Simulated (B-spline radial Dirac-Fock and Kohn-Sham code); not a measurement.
**Electron momentum distribution of Np³⁴⁺: Compton profiles**

System: Np³⁴⁺, 1s2 2s2 2p6 3s2 3p6 3d10 4s2 4p6 4d10 4f13.

Calculated with an atomic code on a B-spline grid, using the impulse approximation on Dirac-Fock densities. pz is in atomic units of momentum; subshell profiles are per electron, for a selection of subshells; open shells are spread over both j values by their weights.

```csv
pz,J total,J 3p1/2,J 3p3/2,J 4p3/2,J 4f7/2
0,2.527,0.0334,0.0373,0.0760,0.0440
0.58,2.522,0.0334,0.0373,0.0760,0.0440
0.83,2.516,0.0334,0.0373,0.0759,0.0440
1.2,2.503,0.0333,0.0373,0.0757,0.0440
1.7,2.477,0.0333,0.0372,0.0750,0.0440
2.4,2.425,0.0333,0.0372,0.0726,0.0440
3.4,2.315,0.0331,0.0369,0.0651,0.0439
4.8,2.088,0.0325,0.0358,0.0476,0.0431
6.8,1.667,0.0304,0.0325,0.0219,0.0385
9.7,1.094,0.0248,0.0245,0.00686,0.0258
14,0.6045,0.0142,0.0118,0.00563,0.0100
20,0.3081,0.00443,0.00307,0.00199,0.00215
28,0.1471,0.00133,0.00162,0.000432,0.000283
40,0.06035,0.00116,0.00127,0.000357,1.89e-05
57,0.02299,0.000616,0.000450,0.000136,< 1e-6
81,0.008685,0.000182,8.81e-05,2.65e-05,< 1e-6
```

J(0) = 2.527. The 4d5/2 subshell gives the largest part, 14 %.

Mean momentum ⟨p⟩ by subshell (a.u.): 1s1/2 114, 2s1/2 40.4, 2p1/2 52.4, 2p3/2 41.9, 3s1/2 20.0, 3p1/2 23.8, 3p3/2 20.7, 3d3/2 24.9, 3d5/2 23.9, 4s1/2 10.9, 4p1/2 12.3, 4p3/2 11.0, 4d3/2 12.5, 4d5/2 12.1, 4f5/2 13.4, 4f7/2 13.2.
